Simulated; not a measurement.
Isolated molecules relaxed with PBE0-D4/def2-TZVP; ΔE leaves out vibrations. CCSD(T)/CBS adds triple-zeta CCSD(T) − MP2 to the extrapolated MP2 energy (def2 sets, frozen cores). This one scheme is used for every species. DFT in def2-TZVPP. B3LYP here is the variant with VWN-RPA as its local correlation; programs differ in this. Elements past krypton have def2 core potentials. For In outer-core shells are correlated without core-valence functions, which leaves a few kJ/mol of doubt a bond. One conformer a species, not always the lowest. Close contacts that the SMILES don't draw, and that count in the energies: In···S 2.82 Å in `CS[SiH]([SiH3])[CH2][InH2]`.

Reaction (redistribution): `CS[SiH2][SiH3]` + `[AlH2][CH2][InH2]` → `CS[SiH]([SiH3])[CH2][InH2]` + `[AlH3]`

Is it downhill or uphill in electronic energy at CCSD(T)/CBS, and by how much? (Estimate.)

The calculation gave: Downhill: ΔE = -0.32 eV.

What do these levels give: r2SCAN-D4, PBE0-D4, B3LYP-D4, ωB97M-V, PBE, r2SCAN, HF/def2-TZVPP, MP2/def2-TZVPP, SCS-MP2/def2-TZVPP, CCSD/def2-TZVPP, MP2/def2-QZVPP, SCS-MP2/def2-QZVPP? (Best estimate.)

The program gave: r2SCAN-D4 -0.25, PBE0-D4 -0.27, B3LYP-D4 -0.24, ωB97M-V -0.27, PBE -0.12, r2SCAN -0.20, HF/def2-TZVPP 0.04, MP2/def2-TZVPP -0.32, SCS-MP2/def2-TZVPP -0.24, CCSD/def2-TZVPP -0.20, MP2/def2-QZVPP -0.35, SCS-MP2/def2-QZVPP -0.27 eV.

Largest T1 diagnostic among the species: 0.013.

The D4 term adds −0.23 eV with B3LYP and −0.13 eV with PBE0; it sums over pairs of atoms, weighted by their polarisabilities, and B3LYP, whose exchange is more repulsive, gets the larger term. In def2-TZVPP, CCSD(T) changes the Hartree–Fock value by −0.30 eV (the triples alone add −0.06 eV) and MP2 changes it by −0.36 eV.

Wall times of runs on species here (4 to 17 atoms): PBE0-D4/def2-TZVPP single point (4 runs), 0.35 to 3.6 s each on 2 to 4 threads, plus one NVIDIA H100 GPU for one of the runs; PBE0-D4/def2-TZVP vibrational analysis (2 runs), 6 s to 1.8 min each on 2 threads. They ran on AMD EPYC 7R13 or Arm Neoverse V1 (where recorded). Some hosts and some GPUs were shared, and the program was a development build.
